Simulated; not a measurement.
Pulling on the Sn1–H2 bond in H2OSn (SMILES [OH][SnH]) (multiplicity 1 held, fragments rigid). Energies count from the point at 1.803 Å.
Geometry at that point (charge 0, multiplicity 1):
```json
[
 {"atom": "Sn", "x (Å)": "-0.1839", "y (Å)": "-0.1503", "z (Å)": "0.1953"},
 {"atom": "H", "x (Å)": "-1.4552", "y (Å)": "0.0147", "z (Å)": "-1.0721"},
 {"atom": "O", "x (Å)": "1.2153", "y (Å)": "0.7994", "z (Å)": "-0.8693"},
 {"atom": "H", "x (Å)": "0.9260", "y (Å)": "1.1031", "z (Å)": "-1.7363"}
]
```

Restricted levels (R-, RO-) in cc, def2 and unpolarised 6-31G sets keep to the state of the molecule at rest. Unrestricted levels (U-) break spin symmetry where that is lower. Active spaces are followed from a long bond inwards. Curves can end on different states.

Frozen-core correlation. Filled d and f shells under p-block atoms count as core.

Programs: an electronic-structure code with Gaussian orbitals.  In def2 rows elements past Kr take small-core potentials, without spin–orbit coupling.

```tsv
level	energy at R = 5.769 Å (kcal/mol)
U-HF/def2-SVP	45.86
R-MP2/def2-SVP	…
U-SCS-MP2/def2-SVP	61.06
R-CCSD/def2-SVP	69.28
U-CCSD/def2-SVP	61.99
R-CCSD(T)/def2-SVP	48.65
R-CCSDT/def2-SVP	62.75
FIC-NEVPT4(SD) on CASSCF(2,2)/def2-SVP	61.27
FIC-MRCISD+Q on CASSCF(2,2)/def2-SVP	62.28
```

At this distance R-CCSD (69.28) ends too high and R-CCSD(T) (48.65) falls too low, beside 62.28 kcal/mol from FIC-MRCISD+Q: this is a failure of these two methods on a closed-shell reference as the bond breaks, not the bond's true energy.

Problem. Fill in the missing entries.

Solution. 
- R-MP2/def2-SVP, energy at R = 5.769 Å (kcal/mol): 87.02

Doubts at one or more of the structures used: a spin-contaminated determinant (U-HF/def2-SVP, U-SCS-MP2/def2-SVP, U-CCSD/def2-SVP); a restricted determinant that unrestricted orbitals would lower (R-MP2/def2-SVP, R-CCSD/def2-SVP, R-CCSD(T)/def2-SVP, R-CCSDT/def2-SVP); other coupled-cluster roots lie near (R-CCSD/def2-SVP, R-CCSD(T)/def2-SVP, R-CCSDT/def2-SVP); T1 above 0.05 (R-CCSD/def2-SVP, R-CCSD(T)/def2-SVP, R-CCSDT/def2-SVP).
